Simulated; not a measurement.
A structure relaxed at PBE-D4/def2-SVP, charge 0, singlet:

```xyz
25

Re    0.349   -0.337   -0.546
C    -0.750    1.545   -1.458
C    -1.464    0.369   -1.856
C    -0.543   -0.457   -2.609
C     0.714    0.239   -2.695
C     0.577    1.498   -1.992
H    -1.163    2.371   -0.863
H    -2.517    0.145   -1.649
H    -0.783   -1.410   -3.094
H     1.596   -0.092   -3.255
H     1.343    2.278   -1.902
C     2.174   -0.768   -0.243
O     3.327   -1.010   -0.163
C    -0.152   -2.113   -0.090
O    -0.506   -3.224    0.099
N     0.056    0.334    1.573
C     0.835   -0.406    2.591
C    -1.374    0.386    1.949
H     0.412    1.300    1.567
H     1.911   -0.343    2.352
H     0.538   -1.471    2.563
H     0.650   -0.001    3.612
H    -1.513    0.810    2.970
H    -1.931    0.998    1.217
H    -1.786   -0.640    1.922
```

Give its formula, name or SMILES.

ReCp(CO)2(NHMe2) (C9H12NO2Re).

Summarise the bond lengths by kind (pairs closer than 1.2 times the sum of covalent radii, bridged metal pairs left out).

7 × C–Re 1.90 to 2.36 Å; 5 × C–C 1.43 to 1.45 Å; 2 × C–O 1.18 Å; 2 × C–N 1.48 Å; 1 × N–Re 2.24 Å; 11 × C–H 1.10 to 1.11 Å; 1 × H–N 1.03 Å. The metal has 8 neighbours: C 2.36 Å, C 2.35 Å, C 2.25 Å, C 2.25 Å, C 2.35 Å, C 1.90 Å, C 1.90 Å, N 2.24 Å.

In the def2 sets Re takes a core potential; there is no spin–orbit coupling.

The PBE-D4/def2-SVP relaxation behind this (25 atoms in its input) took 1.9 min (wall time) on 4 threads of AMD EPYC 7R43. The command was `dft run in.yaml --threads 4 --pin off --events-out ev --progress --plain --max-ram 9574MiB`. The host was shared with other jobs. The program was a development build.
